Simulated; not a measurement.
The numbers below are computed, except where a source is named.
All-electron atom: Ra53+ in [Ar] 3d10 4s2 4p5 (the NIST ground configuration).

Level of theory: non-relativistic Kohn-Sham, PBE, spin-polarised, spherical densities, point nucleus; open shells are filled with parallel spins first (spin-orbit coupling, left out, can overturn this in heavy ions); relativity is left out, which matters for an element this heavy (a radial shooting solver on a logarithmic mesh with Libxc functionals).

Energy parts (eV):
total: -570741.79
kinetic: 570688.06
electron-nucleus: -1240279.85
Hartree: 106739.18
exchange-correlation: -7889.17

Orbitals (lengths in bohr, moments of r in powers of bohr; r(90%) holds 90 % of the orbital's charge):
orbital,occ.,eigenvalue (eV),r(90%),<r^4>,<1/r>
1s up,1,-94428.19,0.0305,3.923e-07,87.44
1s down,1,-94426.97,0.0305,3.923e-07,87.44
2s up,1,-18556.09,0.110,0.00006139,20.72
2s down,1,-18555.46,0.110,0.00006139,20.72
2p up,3,-18027.69,0.0978,0.00003814,20.76
2p down,3,-18026.63,0.0978,0.00003814,20.76
3s up,1,-6585.408,0.256,0.001843,8.288
3s down,1,-6584.393,0.256,0.001841,8.289
3p up,3,-6339.447,0.248,0.001591,8.244
3p down,3,-6338.268,0.248,0.001590,8.244
3d up,5,-5890.393,0.222,0.001004,8.166
3d down,5,-5889.312,0.222,0.001003,8.166
4s up,1,-3251.946,0.481,0.02363,4.230
4s down,1,-3246.937,0.481,0.02366,4.229
4p up,3,-3140.603,0.478,0.02290,4.183
4p down,2,-3135.630,0.479,0.02293,4.183
4d up,0,-2945.190,0.467,0.02035,4.091
4d down,0,-2940.603,0.467,0.02036,4.092
5s up,0,-1935.899,0.781,0.1700,2.554
5s down,0,-1933.955,0.782,0.1704,2.554

The highest occupied level is 4p down at -3135.6 eV. The electron density at the nucleus is 4.92e+05 e/bohr^3.

Cost: the run behind this took 0.14 s (wall time) on one thread (processor not recorded).
